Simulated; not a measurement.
Reactions of butyl acetate (`CCCCOC(C)=O`).

Calculated with an electronic-structure code (gas phase, PBE0-D4/def2-TZVP geometries, no zero-point term in ΔE). CCSD(T)/CBS adds triple-zeta CCSD(T) − MP2 to the extrapolated MP2 energy (def2 sets, frozen cores). This one scheme is used for every species. Functionals use def2-TZVPP. For Br outer-core shells are correlated without core-valence functions, which leaves a few kJ/mol of doubt a bond. Scalar relativity is left out up to krypton. Each species was taken in one conformer, which may not be the lowest.

```tsv
reaction	MP2/CBS(def2) (kJ/mol)	PBE-D4 (kJ/mol)	r2SCAN-D4 (kJ/mol)	CCSD(T)/CBS(def2) (kJ/mol)
`CCCCOC(C)=O` + CH₃OH → `COCOC(C)=O` + `CCC`	22	11	9	19
`CCCCOC(C)=O` + `CCCl` → `CCCCOC(=O)CCCl` + CH₄	-6	-5	-5	-5
`CCCCOC(C)=O` + `CC(C)(C)O` → `CC(=O)OC(C)(C)C` + `CCCCO`	12	12	12	12
`CCCCOC(C)=O` → `CCC(C)C(=O)OC`	3	7	7	5
`CCCCOC(C)=O` → `CC(C)OCC1CO1`	199	199	205	200
`CCCCOC(C)=O` + CH₃OH → `COCCOC(C)=O` + `CC`	44	33	32	39
`CCCCOC(C)=O` → `CCCCC` + `O=C=O`	-58	-50	-48	-46
`CCCCOC(C)=O` → `COC(=O)C(C)(C)C`	-4	6	4	0
`CCCCOC(C)=O` + NH₃ → `CCCCN` + `CC(=O)O`	5	3	8	8
`CCCCOC(C)=O` + `CCCCBr` → `CCCCCCCBr` + `COC(C)=O`	11	13	15	12
```

Largest T1 diagnostic: 0.018, for `O=C=O`.

Wall times of runs on species here: PBE0-D4/def2-TZVP vibrational analysis (11 runs), 1.7 s to 3.7 min each. They ran on 2 to 4 threads of AMD EPYC 7R13 or Arm Neoverse V1 (where recorded), plus one NVIDIA H100 GPU for one of the runs. Some shared hosts and GPUs; development build.
